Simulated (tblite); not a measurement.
A geometry optimisation, step by step.

Species: C6H6NSe (doublet state).
Numbering: `[CH2:1]=[C:2][c:3]1[se:4][cH:5][cH:6][c:7]1[NH2:8]` (hydrogens: H9, H10 on C1; H11 on C5; H12 on C6; H13, H14 on N8)
Bond orders are those of one Lewis drawing.

Computed with GFN2-xTB (tblite), gas phase: L-BFGS steps from a force-field or distance-geometry start until the largest atomic force falls under 0.01 eV/Å. 8 of its 84 geometries are shown.

Step 0: E = -593.2892 eV, largest atomic force 4.932 eV/Å
```
atom  x, y, z in Å  |  force x, y, z in eV/Å
C1      2.661   -0.503    0.126   -0.099   0.730   1.092
C2      1.765    0.000    0.973   -2.251  -2.271  -2.227
C3      0.356   -0.328    0.714    1.128  -0.229   1.317
Se4    -0.671   -1.920    1.348   -0.728   1.203  -0.849
C5     -2.236   -1.145    0.370    1.101  -0.366   0.568
C6     -1.791    0.013   -0.200   -4.255  -0.368  -0.994
C7     -0.525    0.418   -0.032    3.425   3.488  -0.652
N8     -0.036    1.673   -0.631   -0.519  -1.083   0.371
H9      3.723   -0.342    0.216   -0.022   0.042  -0.077
H10     2.297   -1.103   -0.707    0.399   0.021   0.094
H11    -3.261   -1.555    0.275    1.212   0.119   0.313
H12    -2.517    0.622   -0.808    0.844  -0.581   0.584
H13     0.611    1.610   -1.432   -0.705   0.334   1.260
H14    -0.376    2.560   -0.234    0.471  -1.039  -0.801
```

Step 12: E = -594.8982 eV, largest atomic force 0.726 eV/Å
```
atom  x, y, z in Å  |  force x, y, z in eV/Å
C1      2.735   -0.623    0.041   -0.132   0.346   0.292
C2      1.582   -0.417    0.592   -0.086   0.174  -0.495
C3      0.262   -0.345    0.610   -0.385  -0.235   0.118
Se4    -0.783   -1.760    1.411    0.406  -0.205   0.227
C5     -2.226   -1.079    0.478    0.082   0.314  -0.119
C6     -1.917    0.108   -0.147   -0.417  -0.125  -0.180
C7     -0.600    0.583   -0.045   -0.396  -0.078  -0.244
N8     -0.168    1.701   -0.775    0.066  -0.112   0.029
H9      3.596   -0.191    0.494    0.718  -0.100   0.040
H10     2.823   -1.178   -0.878    0.197  -0.099  -0.063
H11    -3.099   -1.713    0.430   -0.064   0.513  -0.072
H12    -2.629    0.620   -0.784    0.057  -0.005   0.213
H13     0.808    1.666   -1.025    0.226  -0.114   0.157
H14    -0.384    2.628   -0.424   -0.272  -0.274   0.097
```

Step 24: E = -595.2269 eV, largest atomic force 0.681 eV/Å
```
atom  x, y, z in Å  |  force x, y, z in eV/Å
C1      2.843   -0.601    0.025    0.032   0.003   0.066
C2      1.575   -0.492    0.283    0.309  -0.013  -0.175
C3      0.254   -0.460    0.384    0.098   0.112  -0.099
Se4    -0.751   -1.764    1.317   -0.430  -0.524   0.065
C5     -2.281   -0.985    0.537    0.229  -0.457   0.333
C6     -1.992    0.152   -0.162    0.007  -0.308   0.086
C7     -0.638    0.495   -0.197   -0.112   0.126  -0.015
N8     -0.114    1.629   -0.780    0.414   0.277  -0.135
H9      3.606   -0.166    0.665   -0.131  -0.033  -0.089
H10     3.234   -1.153   -0.835   -0.223   0.146   0.251
H11    -3.220   -1.502    0.629   -0.019   0.203   0.023
H12    -2.789    0.663   -0.667    0.134   0.371  -0.086
H13     0.891    1.694   -0.615   -0.364   0.199  -0.104
H14    -0.619    2.489   -0.604    0.058  -0.102  -0.121
```

Step 36: E = -595.3536 eV, largest atomic force 0.144 eV/Å
```
atom  x, y, z in Å  |  force x, y, z in eV/Å
C1      2.873   -0.593    0.062   -0.017  -0.003   0.046
C2      1.592   -0.553    0.235   -0.033   0.012  -0.018
C3      0.270   -0.542    0.309   -0.023   0.010  -0.056
Se4    -0.772   -1.950    1.116   -0.033   0.012   0.017
C5     -2.280   -0.998    0.554   -0.041   0.048  -0.001
C6     -1.970    0.156   -0.118    0.058   0.016  -0.014
C7     -0.610    0.452   -0.225    0.020   0.022  -0.028
N8     -0.105    1.593   -0.830    0.002   0.067   0.109
H9      3.567   -0.114    0.740    0.014  -0.019   0.025
H10     3.320   -1.121   -0.771    0.011   0.029  -0.010
H11    -3.269   -1.346    0.785    0.017  -0.069  -0.045
H12    -2.721    0.799   -0.552    0.021  -0.018   0.141
H13     0.833    1.826   -0.532    0.001  -0.040  -0.089
H14    -0.728    2.390   -0.795    0.004  -0.066  -0.077
```

Step 47: E = -595.3729 eV, largest atomic force 0.075 eV/Å
```
atom  x, y, z in Å  |  force x, y, z in eV/Å
C1      2.879   -0.593    0.080   -0.050  -0.028   0.016
C2      1.591   -0.572    0.210    0.012   0.018   0.006
C3      0.269   -0.558    0.282   -0.003   0.003   0.020
Se4    -0.774   -1.975    1.073   -0.008   0.004  -0.042
C5     -2.283   -0.998    0.557    0.012  -0.002   0.012
C6     -1.967    0.184   -0.060   -0.009  -0.013  -0.013
C7     -0.608    0.460   -0.207   -0.004  -0.002  -0.014
N8     -0.105    1.580   -0.844   -0.058   0.043  -0.020
H9      3.542   -0.139    0.805    0.006  -0.028   0.004
H10     3.359   -1.079   -0.760    0.017   0.044   0.007
H11    -3.271   -1.378    0.745    0.040   0.028   0.020
H12    -2.723    0.868   -0.413   -0.008  -0.013   0.008
H13     0.834    1.840   -0.586    0.036  -0.031  -0.014
H14    -0.744    2.359   -0.906    0.016  -0.022   0.010
```

Step 59: E = -595.3789 eV, largest atomic force 0.036 eV/Å
```
atom  x, y, z in Å  |  force x, y, z in eV/Å
C1      2.880   -0.588    0.107   -0.002  -0.016  -0.005
C2      1.591   -0.558    0.213   -0.012   0.003   0.002
C3      0.268   -0.555    0.260   -0.007  -0.003  -0.020
Se4    -0.765   -1.998    1.013   -0.001  -0.004   0.012
C5     -2.279   -0.998    0.563    0.005   0.003  -0.008
C6     -1.973    0.191   -0.045   -0.002  -0.003   0.016
C7     -0.616    0.463   -0.217   -0.005  -0.006   0.003
N8     -0.118    1.576   -0.868    0.004  -0.022  -0.014
H9      3.540   -0.195    0.870   -0.028   0.001  -0.020
H10     3.368   -1.019   -0.759    0.023   0.012   0.025
H11    -3.262   -1.372    0.781    0.008   0.010  -0.003
H12    -2.737    0.880   -0.370    0.012  -0.008   0.001
H13     0.841    1.802   -0.656    0.014   0.016  -0.013
H14    -0.738    2.369   -0.914   -0.007   0.016   0.023
```

Step 71: E = -595.3808 eV, largest atomic force 0.016 eV/Å
```
atom  x, y, z in Å  |  force x, y, z in eV/Å
C1      2.880   -0.590    0.112   -0.002   0.004   0.000
C2      1.588   -0.576    0.176   -0.006   0.009  -0.003
C3      0.266   -0.567    0.232   -0.006  -0.006   0.003
Se4    -0.764   -2.005    0.998   -0.001   0.001  -0.011
C5     -2.276   -0.994    0.572   -0.005  -0.007   0.002
C6     -1.973    0.195   -0.037    0.007   0.003   0.003
C7     -0.617    0.459   -0.231    0.004   0.008   0.005
N8     -0.126    1.574   -0.885   -0.001   0.009   0.006
H9      3.503   -0.197    0.905    0.010   0.012  -0.001
H10     3.409   -0.998   -0.739    0.010  -0.012   0.002
H11    -3.258   -1.359    0.804   -0.015  -0.006   0.002
H12    -2.736    0.890   -0.348    0.003   0.000  -0.001
H13     0.840    1.794   -0.693    0.003  -0.014  -0.008
H14    -0.739    2.375   -0.889   -0.001  -0.001   0.000
```

Step 83: E = -595.3812 eV, largest atomic force 0.008 eV/Å
```
atom  x, y, z in Å  |  force x, y, z in eV/Å
C1      2.881   -0.588    0.114   -0.004   0.005  -0.001
C2      1.588   -0.577    0.173   -0.004   0.005   0.000
C3      0.266   -0.568    0.229   -0.002  -0.005   0.002
Se4    -0.765   -2.010    0.988    0.001   0.001   0.000
C5     -2.279   -0.994    0.572    0.003  -0.005   0.001
C6     -1.974    0.196   -0.034    0.004   0.001   0.003
C7     -0.618    0.459   -0.230    0.003  -0.002  -0.007
N8     -0.129    1.574   -0.885    0.004   0.007   0.002
H9      3.501   -0.183    0.904   -0.003   0.003   0.007
H10     3.416   -1.005   -0.729   -0.002  -0.005  -0.006
H11    -3.261   -1.361    0.805    0.002   0.003  -0.001
H12    -2.737    0.893   -0.342   -0.001   0.002   0.001
H13     0.844    1.781   -0.713   -0.005  -0.006   0.000
H14    -0.734    2.381   -0.875    0.005  -0.004   0.000
```

Question: Summarise the path.

Answer: The energy falls by 48.24 kcal/mol from step 0 to step 83; nine tenths of that is first reached at step 21. It falls at every step. The largest force goes from 4.932 to 0.008 eV/Å. Among the bonds C2–C3 changes most, from 1.469 to 1.324 Å; the atoms move by 0.623 Å rms after alignment.

Question: Follow the three bonds and two angles with the largest change from start to end.

Answer: 
| step | E above end (kcal/mol) | largest force (eV/Å) | C2–C3 (Å) | Se4–C5 (Å) | C7–N8 (Å) | C1–C2–C3 (°) | H13–N8–H14 (°) |
| --- | --- | --- | --- | --- | --- | --- | --- |
| 0 | 48.24 | 4.932 | 1.469 | 2.002 | 1.474 | 116.7 | 124.0 |
| 4 | 24.99 | 0.900 | 1.352 | 1.849 | 1.375 | 134.8 | 118.0 |
| 7 | 19.41 | 0.746 | 1.352 | 1.869 | 1.390 | 141.9 | 119.0 |
| 11 | 12.76 | 0.797 | 1.321 | 1.846 | 1.397 | 151.4 | 112.3 |
| 14 | 9.21 | 1.129 | 1.328 | 1.872 | 1.404 | 161.0 | 106.8 |
| 18 | 6.16 | 0.367 | 1.322 | 1.875 | 1.397 | 167.2 | 110.2 |
| 22 | 4.43 | 0.337 | 1.326 | 1.866 | 1.387 | 171.5 | 113.3 |
| 25 | 2.89 | 0.754 | 1.325 | 1.890 | 1.379 | 170.0 | 114.4 |
| 29 | 1.34 | 0.251 | 1.324 | 1.858 | 1.387 | 171.8 | 114.3 |
| 32 | 0.91 | 0.205 | 1.323 | 1.868 | 1.384 | 173.8 | 113.6 |
| 36 | 0.64 | 0.144 | 1.324 | 1.870 | 1.387 | 175.4 | 112.3 |
| 40 | 0.38 | 0.156 | 1.324 | 1.871 | 1.381 | 176.9 | 114.6 |
| 43 | 0.25 | 0.069 | 1.323 | 1.869 | 1.382 | 177.9 | 114.9 |
| 47 | 0.19 | 0.075 | 1.324 | 1.871 | 1.383 | 177.4 | 114.0 |
| 51 | 0.14 | 0.076 | 1.323 | 1.867 | 1.383 | 177.0 | 114.6 |
| 54 | 0.09 | 0.060 | 1.324 | 1.868 | 1.383 | 176.5 | 114.3 |
| 58 | 0.06 | 0.042 | 1.324 | 1.869 | 1.382 | 177.0 | 114.7 |
| 61 | 0.05 | 0.031 | 1.324 | 1.869 | 1.383 | 177.1 | 114.6 |
| 65 | 0.03 | 0.043 | 1.324 | 1.869 | 1.383 | 177.6 | 114.4 |
| 69 | 0.01 | 0.033 | 1.323 | 1.868 | 1.383 | 179.3 | 114.2 |
| 72 | 0.01 | 0.018 | 1.323 | 1.869 | 1.383 | 179.6 | 114.2 |
| 76 | 0.00 | 0.019 | 1.323 | 1.869 | 1.383 | 179.9 | 114.5 |
| 79 | 0.00 | 0.011 | 1.324 | 1.869 | 1.383 | 179.8 | 114.5 |
| 83 | 0.00 | 0.008 | 1.324 | 1.869 | 1.383 | 179.8 | 114.4 |

What follows is the cost of the whole relaxation. On one thread of an Arm Neoverse V2, shared host with 192 logical CPUs at a one-minute load of 84, this took 0.45 s wall.
